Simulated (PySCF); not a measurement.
## At: excitation energy

At [Xe] 4f14 5d10 6s2 6p5 (2P) → At [Xe] 4f14 5d10 6s1 6p6 (2S), as a difference of total energies. Calculation: PySCF 2.14, in aug-cc-pVQZ-PP with ECP60MDF; a scalar-relativistic core potential. Correlated levels: valence: 5s2 5p6 5d10 frozen. The calculations carry no spin-orbit coupling.

| method | excitation energy (eV) |
| --- | --- |
| UHF | 14.731 |
| LDA | 12.745 |
| PBE | 12.690 |
| PBE0 | 13.235 |
| r2SCAN | 13.050 |
| B3LYP | 13.083 |
| TPSS | 12.753 |
| BP86 | 12.692 |
| r2SCANh | 13.229 |
| MP2 (valence) | 13.029 |
| SCS-MP2 (valence) | 12.812 |

Task: How much does correlation contribute at MP2 (valence)?

Result: 13.029 − (14.731) = -1.702 eV, measured against UHF.

The upper state lies above the first ionisation limit, where it may autoionise and the basis confines it.
